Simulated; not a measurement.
Values are calculated unless marked as measured or tabulated.
Pu LXX, configuration [Ar] 3d7 (the NIST ground configuration). Code: a radial shooting solver on a logarithmic mesh with Libxc functionals. Model: non-relativistic Kohn-Sham, PBE, spin-polarised, spherical densities, point nucleus; open shells are filled with parallel spins first (spin-orbit coupling, left out, can overturn this in heavy ions); relativity is left out, which matters for an element this heavy.

Normalised radial functions P(r) = r R(r), r in bohr:

```
   r/bohr * 3p down, o 3d up, + 3d down (the largest magnitude, 2.9, reaches the edge; | marks zero, & curves that meet)
0.0007413                             &
  0.00092                             &
 0.001142                             &
 0.001429                             &
 0.001773                             &
   0.0022                             &
 0.002753                             &*
 0.003417                             &*
  0.00424                             &*
 0.005263                             & *
 0.006584                             &  *
 0.008171                             &   *
  0.01014                             &    *
  0.01259                             |&     *
  0.01575                             |&       *
  0.01954                             | &         *
  0.02426                             |  &          *
   0.0301                             |    &          *
  0.03766                             |       &       *
  0.04674                             |           &*
  0.05801                             |      *         &
  0.07258                          *  |                     &
  0.09007               *             |                         &
   0.1118      *                      |                          &
   0.1387  *                          |                        &
   0.1736     *                       |                  &
   0.2154            *                |           &
   0.2674                    *        |     &
   0.3318                          *  | &
   0.4151                            *|&
   0.5152                             &
```

3p down: eigenvalue -8710.9 eV, 1 radial node at r = 0.0686 bohr, <r> = 0.152 bohr, 90 % of the charge inside 0.224 bohr. 3d up: eigenvalue -8303.7 eV, 0 radial nodes, <r> = 0.131 bohr, 90 % of the charge inside 0.199 bohr. 3d down: eigenvalue -8278.2 eV, 0 radial nodes, <r> = 0.131 bohr, 90 % of the charge inside 0.199 bohr.

Time and hardware: the calculation behind this took 0.1 s on one thread (processor not recorded).
